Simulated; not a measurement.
Total energies of trans-MnH(PMe3)(CO)4 (C₇H₁₀MnO₄P) from the program at PBE-D4/def2-SVP, gas phase (1 Eh = 27.2114 eV = 2625.5 kJ/mol). The reference geometry is relaxed at PBE-D4/def2-SVP.

Cartesian coordinates in Å:
```
Mn 0.6088 1.3768 -0.5615
H 1.1659 2.7084 -1.1629
P -0.2339 -0.5615 0.2577
C -2.0749 -0.6148 0.3682
C 0.1473 -2.0557 -0.7556
C 0.2730 -1.0975 1.9480
H -2.4355 -1.5938 0.7438
H -2.5037 -0.4261 -0.6355
H -2.4190 0.1903 1.0466
H -0.2294 -1.9005 -1.7855
H 1.2461 -2.1860 -0.8068
H -0.3137 -2.9698 -0.3294
H 1.3733 -1.2174 1.9842
H -0.0100 -0.3194 2.6834
H -0.2105 -2.0563 2.2227
C 1.5531 1.6077 0.9780
O 2.1466 1.7325 1.9705
C -0.3753 1.0437 -2.0532
O -1.0186 0.7968 -2.9923
C 2.1178 0.8498 -1.4131
O 3.1010 0.6004 -1.9831
C -0.5941 2.6161 -0.0161
O -1.3144 3.4763 0.2917
```

```json
{"state": "charge 0 singlet", "geometry": "reference", "energy (Eh)": "-2064.47139"}
{"state": "charge 1 doublet", "geometry": "reference", "energy (Eh)": "-2064.18164"}
{"state": "charge 0 triplet", "geometry": "relaxed at PBE-D4/def2-SVP", "energy (Eh)": "-2064.37503"}
{"state": "charge 0 quintet", "geometry": "relaxed at PBE-D4/def2-SVP", "energy (Eh)": "-2064.30046"}
{"state": "free Mn atom (sextet)", "geometry": "–", "energy (Eh)": "-1150.56042"}
{"state": "free H atom (doublet)", "geometry": "–", "energy (Eh)": "-0.49863"}
{"state": "free P atom (quartet)", "geometry": "–", "energy (Eh)": "-340.98790"}
{"state": "free C atom (triplet)", "geometry": "–", "energy (Eh)": "-37.75124"}
{"state": "free O atom (triplet)", "geometry": "–", "energy (Eh)": "-74.91467"}
```

Task: Work out the vertical ionisation energy to the doublet.

Result: E(charge 1 doublet) − E(charge 0 singlet) = -2064.18164 − (-2064.47139) = 0.28975 Eh = 7.88 eV. For comparison, −ε of the highest occupied level is 5.34 eV at this level, 2.54 eV less.

Task: Which of the charge 0 states is lowest, and how far above it are the others?

Result: The singlet. triplet: -2064.37503 − (-2064.47139) = 0.09636 Eh = 253.0 kJ/mol; quintet: -2064.30046 − (-2064.47139) = 0.17093 Eh = 448.8 kJ/mol.

Task: What is the binding energy per atom against free atoms?

Result: Atoms: 1 × (-1150.56042) + 10 × (-0.49863) + 1 × (-340.98790) + 7 × (-37.75124) + 4 × (-74.91467) = -2060.45198 Eh. Binding: -2060.45198 − (-2064.47139) = 4.01941 Eh = 109.37 eV, or 4.76 eV for each of 23 atoms (no zero-point energy, no counterpoise term).

The restricted singlet is unstable towards broken spin symmetry in Hartree–Fock (as tested in another run); at PBE-D4/def2-SVP this wasn't settled.

Time and hardware: 4 timed runs behind this (PBE-D4/def2-SVP single point; inputs of 23 atoms) needed 4.7 to 10 s of wall time each, on 6 threads of Intel Xeon at 2.7 GHz. Launch command: `dft run in.yaml --threads 6 --pin off --events-out ev --progress --plain --max-ram 7833MiB`. The hosts were shared, and the program was a development build.
